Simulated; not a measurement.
Reactions of C2H6OSn (`[CH3][SnH2][CH]=O`).

Program: an electronic-structure code. Geometries: PBE0-D4/def2-TZVP. ΔE: electronic, gas phase. CCSD(T)/CBS is the MP2 limit (def2-TZVPP, def2-QZVPP) plus CCSD(T) − MP2 in def2-TZVPP, frozen cores. This one scheme is used for every species. Functionals use def2-TZVPP. B3LYP here is the variant with VWN-RPA as its local correlation; programs differ in this. Triplets are unrestricted, without spin–orbit coupling. Elements past krypton have def2 core potentials. For Ge, Se, Sn, Te outer-core shells are correlated without core-valence functions, which leaves a few kJ/mol of doubt a bond. Scalar relativity is left out up to krypton. Each species was taken in one conformer, which may not be the lowest.

```json
{"reaction": "`[CH3][SnH2][CH]=O` + H₂O → `O=[CH][SnH2][OH]` + CH₄", "B3LYP-D4 (kcal/mol)": "-10.4", "PBE0-D4 (kcal/mol)": "-8.2", "ωB97X-V (kcal/mol)": "-10.1"}
{"reaction": "`[CH3][SnH2][CH]=O` + `[OH][GeH2][SeH]` → `C[Se][GeH2][OH]` + `O=[CH][SnH3]`", "B3LYP-D4 (kcal/mol)": "7.4", "PBE0-D4 (kcal/mol)": "7.6", "ωB97X-V (kcal/mol)": "7.8"}
{"reaction": "`[CH3][SnH2][CH]=O` + `C=CF` → `[CH3][SnH2]/[CH]=C\\F` + `C=O`", "B3LYP-D4 (kcal/mol)": "-2.7", "PBE0-D4 (kcal/mol)": "-3.3", "ωB97X-V (kcal/mol)": "-4.2"}
{"reaction": "`[CH3][SnH2][CH]=O` + H₂ → `[CH3][SnH3]` + `C=O`", "B3LYP-D4 (kcal/mol)": "-9.6", "PBE0-D4 (kcal/mol)": "-10.4", "ωB97X-V (kcal/mol)": "-11.1"}
{"reaction": "`[CH3][SnH2][CH]=O` → `O=[CH][SnH3]` + `[CH2]` (triplet)", "B3LYP-D4 (kcal/mol)": "108.8", "PBE0-D4 (kcal/mol)": "109.8", "ωB97X-V (kcal/mol)": "112.9"}
{"reaction": "`[CH3][SnH2][CH]=O` + HCl → `[CH3][SnH2][Cl]` + `C=O`", "B3LYP-D4 (kcal/mol)": "-29.1", "PBE0-D4 (kcal/mol)": "-29.0", "ωB97X-V (kcal/mol)": "-30.0"}
{"reaction": "`[CH3][SnH2][CH]=O` + `C=N` → `C=[N][SnH2][CH3]` + `C=O`", "B3LYP-D4 (kcal/mol)": "-4.0", "PBE0-D4 (kcal/mol)": "-3.3", "ωB97X-V (kcal/mol)": "-4.4"}
{"reaction": "`[CH3][SnH2][CH]=O` + `[SiH3][TeH]` → `O=C[Te][SiH3]` + `[CH3][SnH3]`", "B3LYP-D4 (kcal/mol)": "-6.8", "PBE0-D4 (kcal/mol)": "-7.0", "ωB97X-V (kcal/mol)": "-4.4"}
{"reaction": "`[CH3][SnH2][CH]=O` + `N=CO` → `[CH3][SnH2][O]C=N` + `C=O`", "B3LYP-D4 (kcal/mol)": "-10.2", "PBE0-D4 (kcal/mol)": "-8.5", "ωB97X-V (kcal/mol)": "-10.5"}
{"reaction": "`[CH3][SnH2][CH]=O` + CH₃NH₂ → `C[NH][SnH2][CH]=O` + CH₄", "B3LYP-D4 (kcal/mol)": "-3.5", "PBE0-D4 (kcal/mol)": "-2.0", "ωB97X-V (kcal/mol)": "-2.8"}
```

(1) Give the CCSD(T)/CBS values in the same order. (Best estimate.)

Largest T1 diagnostic: 0.016, for `O=C[Te][SiH3]`.

## Answers

(1) Computed: -8.3, 9.3, -4.8, -9.6, 112.4, -29.6, -5.0, -5.2, -11.6, -2.8 kcal/mol.

Wall-clock times of runs on species here (2 to 12 atoms): PBE0-D4/def2-TZVPP single point (23 runs), 0.05 to 9 s each on 2 to 4 threads; B3LYP-D4/def2-TZVPP single point (23 runs), 0.1 to 23 s each on 2 to 4 threads; wB97X-V/def2-TZVPP single point (23 runs), 0.15 to 28 s each on 2 to 4 threads; PBE0-D4/def2-TZVP relaxation (23 runs), 0.15 s to 4.6 min each on 2 to 4 threads; PBE0-D4/def2-TZVP vibrational analysis (16 runs), 0.15 s to 2.4 min each on 2 threads; CCSD(T)/def2-TZVPP single point (23 runs), 0.1 s to 12 min each on 2 to 4 threads. They ran on various AMD EPYC and Arm Neoverse processors (where recorded). Some hosts were shared with other jobs. The program was a development build.
